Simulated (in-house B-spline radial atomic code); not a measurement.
Atomic self-consistent-field run: Rn III (Rn2+) (with a hole in an inner shell). Level of theory: Dirac-Hartree-Fock, average of the jj configuration, Fermi nucleus of rms radius 5.6915 fm; calculated with a B-spline radial code for spherical atoms.

In the input, a minus or plus after the letter marks the j = l - 1/2 or j = l + 1/2 subshell.

Command:
```bash
python run_scf.py task.json out
```
Settings (nuclear radius in fm, mass in u):
```
Z                86
configuration    1s2 2s2 2p6 3s2 3p6 3d10 4s2 4p6 4d10 4f-6 4f+7 5s2 5p6 5d10 6s2 6p5
hamiltonian      dirac
method           hf
spin_polarised   False
nucleus          fermi
rms_radius       5.6915
atomic_mass      222.01758
speed_of_light   137.035999084
```

Output (hartree, bohr):
```
 radial grid: 80 intervals, B-splines of order 8, outer radius 60 bohr

 iter        energy (Eh)    residual
    1      -23590.573112    1.28e+00
    2      -23592.554882    6.43e-02
    3      -23592.657589    2.81e-02
    4      -23592.667999    1.31e-02
    5      -23592.669652    2.53e-03
    6      -23592.669763    4.16e-04
    7      -23592.669767    1.78e-04
    8      -23592.669767    1.64e-05
    9      -23592.669767    6.49e-07

 total energy                    -23592.66977
 kinetic                           27939.0062
 electron-nucleus                 -59988.6884
 electron-electron                  8457.0125

 first-order corrections (not in the total)
   Gaunt                            32.8951
   retardation                      -3.4845
   frequency dependence             -0.7172
   self-energy                      25.4787
   Uehling                          -5.7577
   Wichmann-Kroll                    0.2824
   recoil                            0.0342

 orbital      occ     eigenvalue          <r>       <r^2>       <1/r>       r_max    small
 1s1/2      2.000     -3642.7387    0.0150433 0.000315314      109.17    0.009128  1.09e-01
 2s1/2      2.000      -670.5034    0.0625024  0.00469468     27.2389     0.05363  2.54e-02
 2p1/2      2.000      -644.0197    0.0511004  0.00328715     27.1482     0.03896  2.54e-02
 2p3/2      4.000      -542.8069    0.0604879  0.00445825     21.0706      0.0471  2.21e-02
 3s1/2      2.000      -168.6188     0.162314   0.0303004     9.98015      0.1509  8.63e-03
 3p1/2      2.000      -156.6915     0.153253   0.0274793     9.87544      0.1404  8.56e-03
 3p3/2      4.000      -133.5051     0.170161   0.0336615     8.28694      0.1566  7.59e-03
 3d3/2      4.000      -114.3658     0.147645   0.0255912     8.16659      0.1214  7.45e-03
 3d5/2      6.000      -109.5140     0.152683   0.0272367      7.8266      0.1257  7.19e-03
 4s1/2      2.000       -42.9422     0.355311     0.14253     4.25543      0.3375  3.03e-03
 4p1/2      2.000       -37.6660     0.355333    0.143675     4.14548      0.3346  2.93e-03
 4p3/2      4.000       -31.6823     0.388587    0.171529     3.61824      0.3659  2.59e-03
 4d3/2      4.000       -23.1506     0.389045    0.174496     3.42803      0.3557  2.38e-03
 4d5/2      6.000       -21.9453     0.399732     0.18396      3.3069      0.3653  2.29e-03
 4f5/2      6.000       -10.8048     0.398002    0.186617     3.00627      0.3175  1.93e-03
 4f7/2      7.000       -10.5052     0.403563    0.191749     2.96098      0.3218  1.89e-03
 5s1/2      2.000        -9.6075     0.765789    0.655108     1.81772      0.7177  8.73e-04
 5p1/2      2.000        -7.5779     0.805593     0.72882     1.70728      0.7446  7.91e-04
 5p3/2      4.000        -6.2886     0.881992    0.873503     1.51802      0.8126  6.80e-04
 5d3/2      4.000        -3.2244      1.02016      1.1858     1.28876      0.8993  5.10e-04
 5d5/2      6.000        -3.0327      1.05193     1.26069     1.24301      0.9254  4.81e-04
 6s1/2      2.000        -1.8604      1.78964     3.58237    0.727583       1.613  1.82e-04
 6p1/2      1.667        -1.2889      2.01375     4.55509    0.641381       1.786  1.45e-04
 6p3/2      3.333        -1.0935      2.23496     5.60698    0.569053       1.977  1.17e-04
```

Time taken, with all properties: 1.7 s on 1 thread of Arm Neoverse V1 (shared host).

For the Dirac Hamiltonian the kinetic term is c α·p + (β - 1)c².
